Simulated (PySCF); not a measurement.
The aim was a calculation of HKO, triplet, at the geometry of the source list (a higher spin typed on purpose: for a closed-shell molecule this is an excited state) with PySCF with B3LYP/def2-SVP.

Input for PySCF:
```python
from pyscf import gto, scf, dft

mol = gto.Mole()
mol.atom = '''
K 
O  1 2.166897
H  2 0.956656 1 139.543231
'''
mol.basis = 'def2-svp'
mol.charge = 0
mol.spin = 3
mol.verbose = 4
mol.build()

mf = dft.UKS(mol)
mf.xc = 'b3lyp'
mf.kernel()
```

It wrote (shortened):

```
Traceback (most recent call last):
  File "input.py", line 13, in <module>
  File "site-packages/pyscf/gto/mole.py", line 2604, in build
  File "site-packages/pyscf/gto/mole.py", line 2392, in nelec
RuntimeError: Electron number 28 and spin 3 are not consistent
Note mol.spin = 2S = Nalpha - Nbeta, not 2S+1
```

Q: What went wrong, and how is it mended?

A: spin was given the multiplicity 2S+1, but PySCF reads 2S. The program stops before any SCF cycle: `RuntimeError: Electron number 28 and spin 3 are not consistent`. Mend: spin=2.
```diff
 mol.charge = 0
-mol.spin = 3
+mol.spin = 2
 mol.build()
```
The mended run converges to -675.50280 Eh.
